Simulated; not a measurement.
Results of a calculation; reference values are marked as such.
The iron ion Fe7+, 19 electrons, occupied as [Ar] 3d1 (the NIST ground configuration). Level of theory: non-relativistic Kohn-Sham, r2SCAN, spin-polarised, spherical densities, point nucleus; open shells are filled with parallel spins first; meta-GGA in the generalised Kohn-Sham scheme (a radial shooting solver on a logarithmic mesh with Libxc functionals).

Radial electron density D(r) = 4 pi r^2 rho(r):

| r (bohr) | D(r) (e/bohr) | spin D(r) |
|---|---|---|
| 0.004668 | 2.562 | -0.0000451 |
| 0.006029 | 3.983 | -0.0000701 |
| 0.007788 | 6.066 | -0.000107 |
| 0.009981 | 8.891 | -0.000157 |
| 0.01289 | 12.76 | -0.000225 |
| 0.01652 | 17.37 | -0.000309 |
| 0.02134 | 22.63 | -0.000407 |
| 0.02735 | 27.36 | -0.000506 |
| 0.03533 | 30.61 | -0.000600 |
| 0.04527 | 31.06 | -0.000655 |
| 0.05848 | 28.70 | -0.000542 |
| 0.07554 | 25.46 | 0.000404 |
| 0.0968 | 24.78 | 0.00448 |
| 0.125 | 28.52 | 0.0193 |
| 0.1602 | 33.75 | 0.0606 |
| 0.207 | 34.21 | 0.161 |
| 0.2652 | 26.57 | 0.354 |
| 0.3426 | 15.77 | 0.670 |
| 0.4391 | 11.19 | 1.04 |
| 0.5672 | 13.23 | 1.32 |
| 0.7326 | 13.76 | 1.24 |
| 0.9388 | 9.083 | 0.850 |
| 1.213 | 3.401 | 0.384 |
| 1.554 | 0.7079 | 0.111 |
| 2.007 | 0.06658 | 0.0168 |
| 2.572 | 0.002949 | 0.00124 |

D(r) has 3 maxima, at r = 0.0415, 0.185, 0.666 bohr, and minima at 0.0894, 0.446 bohr, inside which lie 2.11, 10.47 electrons.

Cost: the run behind this needed 0.15 s of wall time on one thread (processor not recorded).
